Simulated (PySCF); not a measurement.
# Unknown compound

An unknown has the formula C4H6F3P. Its calculated NMR data are:

¹H NMR (300 MHz, computed): δ 2.91 (m, 3H), 2.60 (m, 3H).

¹³C{¹H} NMR (computed): δ 231.2 (C), 140.3 (C), 34.0 (CH3), 29.9 (CH3).

Computed data (PySCF 2.14): geometry from GFN2-xTB, shielding tensors at PBE0/pcSseg-1 (GIAO). One conformer, no solvent, relativity neglected, fast rotation and ring inversion assumed for equivalent nuclei.

δ = σ(ref) − σ, references computed at the same level: TMS for ¹H (σref 31.72) and ¹³C (σref 186.93).

Task: Which of these isomers gave the spectra?
A. CC(C)=PC(F)(F)F
B. C/C=P/CC(F)(F)F
C. CC/C=P\C(F)(F)F
D. CP(C)C(F)=C(F)F
E. FC(F)(F)P1CCC1

Result: A. 

- 4 carbon signals for 4 carbons: no two carbons are equivalent.
- Carbon types of the structure: 2 × C, 2 × CH3, which accounts for all hydrogens.
- δC 231.2: carbon double-bonded to a heavier main-group atom.
- δC 140.3: CF3 carbon; 3 electronegative neighbours deshield it.
- δC 34.0, 29.9: methyl carbon; a saturated carbon with 1 carbon neighbour and no heteroatom attached.
- δH 2.91, 2.60: hydrogen on a methyl carbon.

The others: FC(F)(F)P1CCC1 would give 3 carbon signals, not 4; CP(C)C(F)=C(F)F would give 3 carbon signals, not 4; CC/C=P\C(F)(F)F would give 3 signals for carbon-bound and other non-exchanging H, not 2; C/C=P/CC(F)(F)F would give 3 signals for carbon-bound and other non-exchanging H, not 2.

Splittings by ¹⁹F and ³¹P in the carbon and heteronuclear signals aren't shown, as no couplings were computed. Shifts are as computed. Against solution values, carbons near 30 ppm lie about +3 ppm off and those near 130 ppm about +5 ppm. Of 1211 compounds with measured shifts, 218 miss one by over three times the rms of a fit or turn the order of signals round; such compounds aren't used in these exercises. Multiplicities follow the n + 1 count of equivalent neighbours, as no J values were calculated; m marks all less simple cases, F and P coupling included.

Run times: 5 timed runs behind this (PBE0/pcSseg-1 NMR shielding; inputs of 14 atoms) needed 22 to 25 s of wall time each (median 24 s), on one thread of Arm Neoverse V1 or Arm Neoverse V2 (where recorded). Some hosts were shared, so the times are rough.
